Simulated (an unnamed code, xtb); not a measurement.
One start relaxed at several levels (xtb for GFN2-xTB, else the unnamed code in def2-TZVP; the unnamed code runs restricted): [Cl5Si2]+ (intended: bonds 5 Cl–Si, 1 Si–Si), every atom displaced at random, sigma 0.20 A.

```xyz
7

Cl     1.9236     1.1961    -1.9126
Si     0.3766     1.1511    -0.6845
Cl    -1.4921     2.1328    -1.3322
Si    -0.0426    -1.0704     0.5153
Cl     0.9634    -0.2285     2.4754
Cl    -2.2450    -0.5617     1.3348
Cl     0.5160    -2.6193    -0.3962
```
Charge +1, spin multiplicity 1.

Bonds are judged by distance (1.2 times the sum of covalent radii, 1.32 for bridging hydrogen, 1.5 where pieces are held stiffly; atoms across a flat four-ring of two O, N, S or halogen bridges, and doubly bridged s-block atoms, are not joined).

```
level                                                       first stationary point  lowering from it (kcal/mol)  final structure  point group  Cl–Si bonds (Å)  Si–Si bonds (Å)  lowest mode (cm⁻¹)  rough cost (core-s, shared machine)
-----------  ---------------------------------------------------------------------  ---------------------------  ---------------  -----------  ---------------  ---------------  ------------------  -----------------------------------
GFN2-xTB     very flat minimum (lowest mode 2i cm⁻¹; its symmetry is not resolved)                          0.0       same bonds           C1   1.957 to 1.996            2.422                  2i                                    -
PBE0-D3(BJ)   very flat minimum (lowest mode 1 cm⁻¹; its symmetry is not resolved)                          0.0       same bonds           C1                …                …                   1                                  700
```

Estimate the withheld PBE0-D3(BJ) entries.


- PBE0-D3(BJ), Cl–Si bonds (Å): 1.970 to 2.002
- PBE0-D3(BJ), Si–Si bonds (Å): 2.382
